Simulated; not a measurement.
Hs I, 108 electrons, occupied as [Rn] 5f14 6d6 7s2.

Method: non-relativistic Kohn-Sham, r2SCAN, spin-polarised, spherical densities, point nucleus; open shells are filled with parallel spins first (spin-orbit coupling, left out, can overturn this in heavy ions); meta-GGA in the generalised Kohn-Sham scheme; relativity is left out, which matters for an element this heavy; computed with a radial shooting solver on a logarithmic mesh with Libxc functionals.

Energy parts (eV):
| part | energy |
|---|---|
| total | -1022053.85 |
| kinetic | 1021880.22 |
| electron-nucleus | -2423867.76 |
| Hartree | 395366.14 |
| exchange-correlation | -15432.45 |

Orbitals (lengths in bohr, moments of r in powers of bohr):
orbital  occ.  eigenvalue (eV)      <r>
1s up       1        -140269.6  0.01399
1s down     1        -140269.6  0.01399
2s up       1        -25174.05  0.05819
2s down     1        -25173.82  0.05819
2p up       3        -24478.11  0.04899
2p down     3        -24477.95  0.04899
3s up       1        -6706.186   0.1431
3s down     1        -6706.142   0.1431
3p up       3        -6354.324   0.1352
3p down     3        -6354.282   0.1352
3d up       5        -5697.282   0.1164
3d down     5        -5697.169   0.1164
4s up       1        -1853.204   0.2965
4s down     1        -1853.153   0.2965
4p up       3        -1680.977   0.2938
4p down     3        -1680.903   0.2938
4d up       5        -1357.980   0.2855
4d down     5        -1357.854   0.2855
4f up       7        -905.0127   0.2646
4f down     7        -904.8814   0.2646
5s up       1        -437.0441   0.5870
5s down     1        -436.7942   0.5872
5p up       3        -362.8617   0.6029
5p down     3        -362.6220   0.6030
5d up       5        -228.9837   0.6424
5d down     5        -228.7345   0.6423
5f up       7         -61.6289   0.7639
5f down     7         -61.1785   0.7605
6s up       1         -66.5406    1.280
6s down     1         -64.3321    1.267
6p up       3         -43.7924    1.406
6p down     3         -41.2064    1.390
6d up       5          -9.7900    1.919
6d down     1          -6.8296    1.983
7s up       1          -5.0841    3.502
7s down     1          -4.2644    3.862

The highest occupied level is 7s down at -4.264 eV. The density falls to 0.001 e/bohr^3 at r = 5.00 bohr. Spin moment in Bohr magnetons: 4. The electron density at the nucleus is 9.14e+05 e/bohr^3. Summed over all electrons, <r^2> = 94.30 bohr^2, which gives a Langevin (diamagnetic) susceptibility term of -74.7 x 10^-6 cm^3/mol. Virial ratio -V/T = 2.00017.

The run behind this took 0.49 s on one thread (processor not recorded).
